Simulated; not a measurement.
Question: The neptunium ion Np33+, 60 electrons, occupied as [Kr] 4d10 4f13 7f1 (not the ground configuration). All-electron calculation, Dirac Kohn-Sham, BLYP, spin-unpolarised, spherical densities, finite nucleus; open shells fill j = l - 1/2 first; Fermi nuclear charge, rms radius 5.7436 fm. Program: a radial shooting solver on a logarithmic mesh with Libxc functionals. Some entries of the table are withheld. Estimate them.

orbital,occ.,eigenvalue (hartree),<r^2> (bohr^2)
1s1/2,2,-4403.738,0.0002542
2s1/2,2,-857.6383,0.003733
2p1/2,2,-829.7650,0.002562
2p3/2,4,-681.1458,0.003724
3s1/2,2,-245.4674,0.02408
3p1/2,2,-232.6017,0.02157
3p3/2,4,-198.1161,0.02762
3d3/2,4,-177.5311,(1)
3d5/2,6,-170.5519,(2)
4s1/2,2,-89.68445,0.1089
4p1/2,2,-83.80808,0.1078
4p3/2,4,-74.43930,0.1326
4d3/2,4,(3),(4)
4d5/2,6,(5),(6)
4f5/2,6,-50.94345,0.1226
4f7/2,7,-50.45645,0.1258
7f5/2,1,(7),3.214
7f7/2,0,(8),3.255

Answer: 
(1) 3d3/2 <r^2> (bohr^2): 0.02066
(2) 3d5/2 <r^2> (bohr^2): 0.02226
(3) 4d3/2 eigenvalue (hartree): -65.01751
(4) 4d3/2 <r^2> (bohr^2): 0.1293
(5) 4d5/2 eigenvalue (hartree): -63.25344
(6) 4d5/2 <r^2> (bohr^2): 0.1366
(7) 7f5/2 eigenvalue (hartree): -13.53045
(8) 7f7/2 eigenvalue (hartree): -13.47931

The run behind this took 0.14 s (wall time) on one thread (processor not recorded).
